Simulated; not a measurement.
Relaxation path of Si(Me)(OMe)3 (multiplicity 1). Calculation: PBE/def2-SVP, unrestricted.

```xyz
20

C     -2.3802    -1.2546    -0.5139
O     -1.5016    -0.1956    -0.6354
Si     0.0319    -0.0221    -0.0532
C      0.0104     0.0028     1.8644
O      0.6065     1.3712    -0.7228
C      0.0699     2.6615    -0.6226
O      0.8640    -1.1963    -0.6469
C      2.2921    -1.4063    -0.5292
H     -1.8870    -2.1709    -0.9558
H     -2.6140    -1.4557     0.5069
H     -3.2854    -1.0558    -1.0988
H     -0.6763     0.8281     2.2073
H      1.0190     0.2530     2.2513
H     -0.3384    -0.9407     2.2609
H     -0.9013     2.6838    -1.0086
H      0.7724     3.3144    -1.1989
H      0.0268     3.0221     0.4132
H      2.7983    -0.5790    -0.9842
H      2.5247    -2.3294    -1.0518
H      2.5682    -1.5304     0.5181
```
Charge 0, spin multiplicity 1.

Energy above the end point at the optimiser's evaluations (trial steps that it rejected included):

```
evaluation | kcal/mol
        1 | ############################## 12.67
        2 | ####### 2.84
        3 | # 0.29
        4 |  0.04
        5 |  0.01
        6 |  0.00
        7 |  0.00
        8 |  0.00
        9 |  0.00
       10 |  0.00
       11 |  0.00
```

Distances along the way (Å):

| evaluation | Si3–O7 | C6–H15 | C1–H10 |
|---|---|---|---|
| 1 | 1.56 | 1.05 | 1.07 |
| 3 | 1.67 | 1.11 | 1.12 |
| 5 | 1.67 | 1.11 | 1.12 |
| 7 | 1.67 | 1.11 | 1.12 |
| 9 | 1.67 | 1.11 | 1.12 |
| 11 | 1.67 | 1.11 | 1.12 |

Outcome: the intended bonds are there, in a shape that is tetrahedral; minimum (C3). No other multiplicity that converged ends lower. <S²> = 0.00.
